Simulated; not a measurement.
Values are calculated unless marked as measured or tabulated.
Species: Fr55+. Configuration: [Ar] 3d10 4s2 4p2 (the NIST ground configuration).

Level of theory: scalar-relativistic Kohn-Sham, exchange-only LDA, spin-polarised, spherical densities, point nucleus; open shells are filled with parallel spins first (spin-orbit coupling, left out, can overturn this in heavy ions) (a radial shooting solver on a logarithmic mesh with Libxc functionals).

Energy parts (hartree):
total: -21853.8917
kinetic: 25514.9706
electron-nucleus: -50876.1496
Hartree: 3794.9556
exchange: -287.6683

Orbitals (lengths in bohr, moments of r in powers of bohr):
| orbital | occ. | eigenvalue (hartree) | <r^2> |
|---|---|---|---|
| 1s up | 1 | -3839.783 | 0.0003054 |
| 1s down | 1 | -3839.673 | 0.0003054 |
| 2s up | 1 | -795.2849 | 0.004583 |
| 2s down | 1 | -795.2171 | 0.004582 |
| 2p up | 3 | -690.0577 | 0.003988 |
| 2p down | 3 | -689.9672 | 0.003988 |
| 3s up | 1 | -276.4941 | 0.02850 |
| 3s down | 1 | -276.3883 | 0.02848 |
| 3p up | 3 | -246.5804 | 0.02965 |
| 3p down | 3 | -246.4623 | 0.02962 |
| 3d up | 5 | -219.6156 | 0.02422 |
| 3d down | 5 | -219.5098 | 0.02419 |
| 4s up | 1 | -135.0572 | 0.1097 |
| 4s down | 1 | -134.5651 | 0.1097 |
| 4p up | 2 | -123.7666 | 0.1184 |
| 4p down | 0 | -123.2694 | 0.1184 |

The highest occupied level is 4p up at -3367.9 eV. The density falls to 0.001 e/bohr^3 at r = 0.80 bohr. Summed over all electrons, <r^2> = 0.9668 bohr^2, which gives a Langevin (diamagnetic) susceptibility term of -0.766 x 10^-6 cm^3/mol. For comparison, the ionisation energy in NIST's Atomic Spectra Database is 3556 eV (theoretical). In exact Kohn-Sham theory the highest level is minus the ionisation energy, but local and semilocal functionals leave it too shallow, through self-interaction and a potential that decays too fast; potentials with the right tail come closer.

The run behind this took 0.19 s on one thread (processor not recorded).
